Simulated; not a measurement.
Results of a calculation; reference values are marked as such.
All-electron atom: Yb3+ in [Xe] 4f13. Code: a radial shooting solver on a logarithmic mesh with Libxc functionals. Model: Dirac Kohn-Sham, PBEsol, spin-unpolarised, spherical densities, point nucleus; open shells fill j = l - 1/2 first.

Spin-orbit splittings of the eigenvalues, e(l+1/2) - e(l-1/2), with zeta = 2 splitting/(2l+1) and mean radii in bohr:

2p: occ. 6; splitting (eV) 1046; zeta (eV) 697.6; <r> j=l-1/2 0.06873; <r> j=l+1/2 0.07623
3p: occ. 6; splitting (eV) 222.1; zeta (eV) 148.0; <r> j=l-1/2 0.2061; <r> j=l+1/2 0.2202
3d: occ. 10; splitting (eV) 48.52; zeta (eV) 19.41; <r> j=l-1/2 0.1935; <r> j=l+1/2 0.1979
4p: occ. 6; splitting (eV) 50.46; zeta (eV) 33.64; <r> j=l-1/2 0.4953; <r> j=l+1/2 0.5276
4d: occ. 10; splitting (eV) 9.206; zeta (eV) 3.682; <r> j=l-1/2 0.5523; <r> j=l+1/2 0.5637
4f: occ. 13; splitting (eV) 1.397; zeta (eV) 0.3993; <r> j=l-1/2 0.7253; <r> j=l+1/2 0.7390
5p: occ. 6; splitting (eV) 6.685; zeta (eV) 4.457; <r> j=l-1/2 1.321; <r> j=l+1/2 1.420

The run behind this needed 0.19 s (wall time) on one thread (processor not recorded).
